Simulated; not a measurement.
Reactions of FGeH$_{5}$Si, SMILES `F[SiH2][GeH3]`.

Program: an electronic-structure code. Geometries: PBE0-D4/def2-TZVP. ΔE: electronic, gas phase. CCSD(T)/CBS is the MP2 limit (def2-TZVPP, def2-QZVPP) plus CCSD(T) − MP2 in def2-TZVPP, frozen cores. This one scheme is used for every species, atoms too. Functionals use def2-TZVPP. No spin–orbit coupling; open shells (•) take unrestricted orbitals. Spin–orbit coupling would lower the free atoms: a little for F, Si; clearly for Ge. Bonds to Ge, Se are less sure, by a few kJ/mol each and by 10 to 20 or more in all where they break to atoms, as the def2 sets lack core-valence functions. Scalar relativity is left out up to krypton. One conformer a species, not always the lowest.

```csv
reaction,r2SCAN-D4 (kJ/mol)
`F[SiH2][GeH3]` + `C[SeH]` → `C[Se][GeH3]` + `F[SiH3]`,-43
`F[SiH2][GeH3]` → F• + Ge• + 5 H• + Si•,2367
`F[SiH2][GeH3]` + `CO[Si](O)([SiH3])Cl` → `F[SiH2][GeH2][SiH3]` + `CO[SiH](O)Cl`,-26
`F[SiH2][GeH3]` + `S[SiH]1C[SiH2]1` → `F[SiH2][SiH]1C[SiH2]1` + `[SH][GeH3]`,16
`F[SiH2][GeH3]` + `[OH][GeH2][F]` → `[F][GeH2][O][GeH3]` + `F[SiH3]`,-17
`F[SiH2][GeH3]` + `OC[SeH]` → `F[SiH2]OC[SeH]` + GeH₄,-100
`F[SiH2][GeH3]` + `S[SiH2]Cl` → `Cl[SiH2][S][GeH3]` + `F[SiH3]`,-34
`F[SiH2][GeH3]` + `F[SiH](F)[SeH]` → `F[SiH](F)[GeH3]` + `F[SiH2][SeH]`,0
`F[SiH2][GeH3]` + `C[SiH](Cl)[GeH3]` → `F[SiH](Cl)[GeH3]` + `C[SiH2][GeH3]`,-8
`F[SiH2][GeH3]` + `BCS` → `BCS[SiH2]F` + GeH₄,-63
```

Problem. Give the CCSD(T)/CBS values in the same order. (Estimate.)

Solution. The calculation gave: -48, 2384, -30, 17, -24, -104, -40, -1, -6, -62 kJ/mol.

Largest T1 diagnostic: 0.013, for `F[SiH2][SiH]1C[SiH2]1`.

Wall-clock times of runs on species here (5 to 13 atoms): PBE0-D4/def2-TZVPP single point (25 runs), 0.55 to 5.5 s each on 2 to 4 threads, plus one NVIDIA H100 GPU for one of the runs; PBE0-D4/def2-TZVP vibrational analysis (20 runs), 7.5 s to 2.7 min each on 2 to 4 threads. They ran on various AMD EPYC, Arm Neoverse and Intel Xeon processors (where recorded). Some hosts and some GPUs were shared, so the times are rough. The program was a development build.
